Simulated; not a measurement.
The numbers below are computed, except where a source is named.
Species: Pu. Configuration: [Rn] 5f6 7s2 (the NIST ground configuration).

Code: a radial shooting solver on a logarithmic mesh with Libxc functionals. Model: scalar-relativistic Kohn-Sham, PBE, spin-polarised, spherical densities, finite nucleus; open shells are filled with parallel spins first (spin-orbit coupling, left out, can overturn this in heavy ions); Fermi nuclear charge, rms radius 5.8948 fm.

Energy parts (hartree):
part                       energy
total                 -29549.3252
kinetic                35017.7508
electron-nucleus      -75051.6580
Hartree                10975.3771
exchange-correlation    -490.7951

Orbitals (lengths in bohr, moments of r in powers of bohr):
[
 {"orbital": "1s up", "occ.": "1", "eigenvalue (hartree)": "-4489.803", "<r>": "0.01323"},
 {"orbital": "1s down", "occ.": "1", "eigenvalue (hartree)": "-4489.803", "<r>": "0.01323"},
 {"orbital": "2s up", "occ.": "1", "eigenvalue (hartree)": "-846.4684", "<r>": "0.05549"},
 {"orbital": "2s down", "occ.": "1", "eigenvalue (hartree)": "-846.4680", "<r>": "0.05549"},
 {"orbital": "2p up", "occ.": "3", "eigenvalue (hartree)": "-698.4094", "<r>": "0.05199"},
 {"orbital": "2p down", "occ.": "3", "eigenvalue (hartree)": "-698.4090", "<r>": "0.05199"},
 {"orbital": "3s up", "occ.": "1", "eigenvalue (hartree)": "-215.1686", "<r>": "0.1432"},
 {"orbital": "3s down", "occ.": "1", "eigenvalue (hartree)": "-215.1480", "<r>": "0.1432"},
 {"orbital": "3p up", "occ.": "3", "eigenvalue (hartree)": "-174.2588", "<r>": "0.1479"},
 {"orbital": "3p down", "occ.": "3", "eigenvalue (hartree)": "-174.2372", "<r>": "0.1479"},
 {"orbital": "3d up", "occ.": "5", "eigenvalue (hartree)": "-139.7987", "<r>": "0.1347"},
 {"orbital": "3d down", "occ.": "5", "eigenvalue (hartree)": "-139.7819", "<r>": "0.1347"},
 {"orbital": "4s up", "occ.": "1", "eigenvalue (hartree)": "-55.45433", "<r>": "0.3094"},
 {"orbital": "4s down", "occ.": "1", "eigenvalue (hartree)": "-55.44095", "<r>": "0.3094"},
 {"orbital": "4p up", "occ.": "3", "eigenvalue (hartree)": "-42.09270", "<r>": "0.3340"},
 {"orbital": "4p down", "occ.": "3", "eigenvalue (hartree)": "-42.08168", "<r>": "0.3340"},
 {"orbital": "4d up", "occ.": "5", "eigenvalue (hartree)": "-29.00763", "<r>": "0.3462"},
 {"orbital": "4d down", "occ.": "5", "eigenvalue (hartree)": "-28.99552", "<r>": "0.3462"},
 {"orbital": "4f up", "occ.": "7", "eigenvalue (hartree)": "-15.28995", "<r>": "0.3405"},
 {"orbital": "4f down", "occ.": "7", "eigenvalue (hartree)": "-15.27027", "<r>": "0.3404"},
 {"orbital": "5s up", "occ.": "1", "eigenvalue (hartree)": "-12.37877", "<r>": "0.6403"},
 {"orbital": "5s down", "occ.": "1", "eigenvalue (hartree)": "-12.31156", "<r>": "0.6388"},
 {"orbital": "5p up", "occ.": "3", "eigenvalue (hartree)": "-8.21393", "<r>": "0.7221"},
 {"orbital": "5p down", "occ.": "3", "eigenvalue (hartree)": "-8.12418", "<r>": "0.7198"},
 {"orbital": "5d up", "occ.": "5", "eigenvalue (hartree)": "-3.92461", "<r>": "0.8450"},
 {"orbital": "5d down", "occ.": "5", "eigenvalue (hartree)": "-3.81196", "<r>": "0.8419"},
 {"orbital": "5f up", "occ.": "6", "eigenvalue (hartree)": "-0.10874", "<r>": "1.408"},
 {"orbital": "6s up", "occ.": "1", "eigenvalue (hartree)": "-1.83522", "<r>": "1.414"},
 {"orbital": "6s down", "occ.": "1", "eigenvalue (hartree)": "-1.71645", "<r>": "1.427"},
 {"orbital": "6p up", "occ.": "3", "eigenvalue (hartree)": "-0.85307", "<r>": "1.767"},
 {"orbital": "6p down", "occ.": "3", "eigenvalue (hartree)": "-0.76257", "<r>": "1.804"},
 {"orbital": "7s up", "occ.": "1", "eigenvalue (hartree)": "-0.14705", "<r>": "4.072"},
 {"orbital": "7s down", "occ.": "1", "eigenvalue (hartree)": "-0.13094", "<r>": "4.270"}
]

The highest occupied level is 5f up at -2.959 eV. The spin density at the nucleus is 3.16 e/bohr^3 (1s 0.09, 2s -1.71, 3s -14.29, 4s 13.93, 5s -59.80, 6s 43.84, 7s 21.10). Summed over all electrons, <r^2> = 98.14 bohr^2, which gives a Langevin (diamagnetic) susceptibility term of -77.7 x 10^-6 cm^3/mol. Spin moment in Bohr magnetons: 6. The electron density at the nucleus is 8.026e+06 e/bohr^3 (large components only). For comparison, the ionisation energy in NIST's Atomic Spectra Database is 6.026 eV (measured). In exact Kohn-Sham theory the highest level is minus the ionisation energy, but local and semilocal functionals leave it too shallow, through self-interaction and a potential that decays too fast; potentials with the right tail come closer.

Timing: the calculation behind this needed 0.3 s (wall time) on one thread (processor not recorded).
